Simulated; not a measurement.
## Abstraction of F: CF4 + C2HF2Ge → CF3 + C2HF3Ge

Species: CF4 (tetrafluoromethane) `FC(F)(F)F`, singlet; C2HF2Ge `C#[C][Ge]([F])[F]`, doublet; CF3 (trifluoromethyl radical) `F[C](F)F`, doublet; C2HF3Ge `C#[C][Ge]([F])([F])[F]`, singlet. A radical takes F: the energy is the difference in strength between the C–F bond broken and the Ge–F bond made.

Shapes, held fixed at every level: PBE0-D4/def2-TZVP. Programs: an electronic-structure code. The zero-point and thermal change to 298 K, harmonic and unscaled (PBE0-D4/def2-TZVP), is -2.6 kJ/mol.

Task: Estimate ΔH(298 K) of this reaction.

Result: The highest level, CCSD(T)/def2-TZVPP, gives ΔH(298 K) = -14.0 kJ/mol; the levels span -28.6 to +5.9. They disagree on the sign: 4 of 7 are positive. The column of differences is taken from that level and isn't an error. No measured value is set beside it here. Open shells run unrestricted. Relativity is left out for Ge. Outer-core shells of Ge are correlated, in sets that cover them unevenly. Core time is wall time times threads, on shared x86 and Arm servers, and rough.

```csv
level,kind,ΔH(298 K) (kJ/mol),less CCSD(T)/def2-TZVPP,core time (sum over the molecules)
MP2/def2-SVP,perturbation theory,+0.7,+14.7,–
HF/def2-TZVPP,Hartree–Fock,-28.6,-14.6,–
PBE-D4/def2-TZVPP,GGA,+5.9,+19.9,22 s
r2SCAN-D4/def2-TZVPP,meta-GGA,-6.3,+7.7,46 s
PBE0-D4/def2-TZVPP,global hybrid,+1.1,+15.1,30 s
CCSD(T)/def2-SVP,coupled cluster or CI,+4.4,+18.4,88 s
CCSD(T)/def2-TZVPP,coupled cluster or CI,-14.0,0.0,25 min
```

Run times: 24 timed runs behind this (inputs of 4 to 7 atoms) took 1.4 s to 3.3 min of wall time each (median 3.7 s), on 2 to 4 threads of Arm Neoverse V1 (where recorded). For example: PBE-D4/def2-TZVPP single point (4 runs), 1.6 to 2.1 s each; CCSD(T)/def2-TZVPP single point (4 runs), 16 s to 3.3 min each. This isn't a like-for-like benchmark. Some hosts were shared with other jobs. The program was a development build.
